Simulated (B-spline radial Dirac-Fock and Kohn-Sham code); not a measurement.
## Compton profile of Pa⁴⁰⁺

System: Pa⁴⁰⁺, configuration 1s2 2s2 2p6 3s2 3p6 3d10 4s2 4p6 4d10 4f5.

The run's input, task.json:

```json
{"items": [{
  "Z": 91,
  "q": 40,
  "cfg": [[1, 0, 2], [2, 0, 2], [2, 1, 6], [3, 0, 2], [3, 1, 6], [3, 2, 10], [4, 0, 2], [4, 1, 6], [4, 2, 10], [4, 3, 5]],
  "A": 231,
  "rrms": 5.6995,
  "do": ["scatter"],
  "s": [0.0, 0.05, 0.1, 0.15, 0.2, 0.25, 0.3, 0.35, 0.4, 0.45, 0.5, 0.6, 0.7, 0.8, 0.9, 1.0, 1.1, 1.2, 1.4, 1.6, 1.8, 2.0, 2.5, 3.0, 3.5, 4.0, 5.0, 6.0],
  "pz": [0, 0.1, 0.14, 0.19, 0.25, 0.35, 0.47, 0.64, 0.88, 1.2, 1.6, 2.2, 3.0, 4.1, 5.6, 7.7, 10.0, 14.0, 19.0, 26.0, 36.0],
  "hv_scatter": [2000, 5000, 8047.8, 10000, 17479.3, 30000, 500000, 1000000]
}]}
```

Launch: `python xray_run.py task.json out`

These are calculated numbers from a radial B-spline solver; the model is the impulse approximation on Dirac-Fock orbitals of the configuration average with a finite nucleus. pz is in atomic units of momentum; subshell profiles are per electron, for a selection of subshells; open shells are spread over both j values by their weights.

| pz | J total | J 2p1/2 | J 3p3/2 | J 4s1/2 | J 4f7/2 |
| --- | --- | --- | --- | --- | --- |
| 0 | 2.160 | 0.0130 | 0.0381 | 0.109 | 0.0420 |
| 0.64 | 2.153 | 0.0130 | 0.0381 | 0.106 | 0.0420 |
| 0.88 | 2.147 | 0.0130 | 0.0381 | 0.104 | 0.0420 |
| 1.2 | 2.135 | 0.0130 | 0.0381 | 0.0992 | 0.0420 |
| 1.6 | 2.116 | 0.0130 | 0.0380 | 0.0921 | 0.0420 |
| 2.2 | 2.076 | 0.0130 | 0.0380 | 0.0793 | 0.0420 |
| 3 | 2.001 | 0.0130 | 0.0378 | 0.0606 | 0.0420 |
| 4.1 | 1.857 | 0.0130 | 0.0371 | 0.0376 | 0.0418 |
| 5.6 | 1.602 | 0.0130 | 0.0353 | 0.0190 | 0.0405 |
| 7.7 | 1.213 | 0.0130 | 0.0306 | 0.0129 | 0.0353 |
| 10 | 0.8718 | 0.0128 | 0.0234 | 0.0122 | 0.0258 |
| 14 | 0.5330 | 0.0124 | 0.0113 | 0.00538 | 0.0111 |
| 19 | 0.3200 | 0.0113 | 0.00352 | 0.00147 | 0.00308 |
| 26 | 0.1685 | 0.00920 | 0.00168 | 0.00123 | 0.000496 |
| 36 | 0.07668 | 0.00594 | 0.00148 | 0.000427 | 4.55e-05 |

J(0) = 2.160. The 4d5/2 subshell gives the largest part, 15 %.

Mean momentum ⟨p⟩ by subshell (a.u.): 1s1/2 109, 2s1/2 38.8, 2p1/2 50.3, 2p3/2 40.8, 3s1/2 19.4, 3p1/2 23.0, 3p3/2 20.2, 3d3/2 24.3, 3d5/2 23.4, 4s1/2 11.0, 4p1/2 12.4, 4p3/2 11.3, 4d3/2 12.8, 4d5/2 12.4, 4f5/2 13.8, 4f7/2 13.7.
